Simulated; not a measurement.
All-electron atom: Mg I in [Ne] 3s2. All-electron calculation, scalar-relativistic Kohn-Sham, B86b exchange with PBE correlation, spin-unpolarised, spherical densities, finite nucleus; Fermi nuclear charge, rms radius 3.057 fm. Program: a radial shooting solver on a logarithmic mesh with Libxc functionals.

Local quantities along the radius. ELF = 1/(1 + alpha^2) is the electron localisation function; alpha = (tau - tau_W)/tau_unif compares the Pauli kinetic energy density with that of the uniform gas; 4 pi r^2 rho is in e/bohr; s = |grad rho|/(2 (3 pi^2)^(1/3) rho^(4/3)) is the reduced gradient; r v_xc is r times the local exchange-correlation potential (hartree bohr). tau is taken from the large components.

r (bohr)	ELF	alpha	4 pi r^2 rho	s	r v_xc
0.01052	1.000	0.008512	1.206	0.4196	-0.1368
0.0137	1.000	0.009418	1.891	0.4274	-0.1638
0.01769	1.000	0.01072	2.861	0.4387	-0.1958
0.02304	1.000	0.01277	4.259	0.4555	-0.2352
0.03	1.000	0.01607	6.102	0.4790	-0.2812
0.03906	1.000	0.02172	8.319	0.5119	-0.3327
0.05086	0.999	0.03222	10.64	0.5578	-0.3872
0.0657	0.997	0.05292	12.50	0.6200	-0.4383
0.08555	0.990	0.1022	13.35	0.7087	-0.4823
0.1114	0.948	0.2338	12.62	0.8252	-0.5093
0.1451	0.724	0.6172	10.52	0.9406	-0.5162
0.1889	0.301	1.526	8.260	0.9125	-0.5100
0.244	0.186	2.091	7.421	0.5903	-0.4955
0.3177	0.385	1.263	8.563	0.3129	-0.6104
0.4137	0.718	0.6272	10.49	0.3313	-0.7539
0.5387	0.848	0.4234	10.98	0.4713	-0.8417
0.6958	0.863	0.3979	9.043	0.6657	-0.8545
0.906	0.786	0.5223	5.576	0.9635	-0.7849
1.18	0.436	1.138	2.580	1.386	-0.6598
1.536	0.080	3.381	1.095	1.480	-0.5576
2	0.155	2.330	0.7544	0.7455	-0.5307
2.584	0.887	0.3568	0.7353	0.7029	-0.6542
3.365	0.999	0.03691	0.5691	1.127	-0.6700
4.381	1.000	0.003461	0.2868	1.917	-0.5654
5.705	1.000	0.0002515	0.08796	3.542	-0.4340
7.428	1.000	0.00001106	0.01523	7.684	-0.3189
9.596	1.000	2.648e-07	0.001411	20.17	-0.1941

On this mesh the ELF has minima near r = 0.24, 1.7 bohr, which separate the shells, and maxima near 0.61 (0.86).

Self-consistent cycle (total energy in hartree, residual of the potential): 1: -200.157156, 1e+00; 2: -200.302920, 9e-01; 3: -200.385004, 2e-01; 4: -200.386293, 2e-02; 5: -200.386358, 2e-02; 6: -200.386408, 2e-03; 7: -200.386408, 8e-05; 8: -200.386408, 5e-05; 9: -200.386408, 7e-07; 10: -200.386408, 4e-07; 11: -200.386408, 2e-07; 12: -200.386408, 3e-08; 13: -200.386408, 3e-09; 14: -200.386408, 1e-09.

The calculation behind this took 0.06 s (wall time) on one thread (processor not recorded).
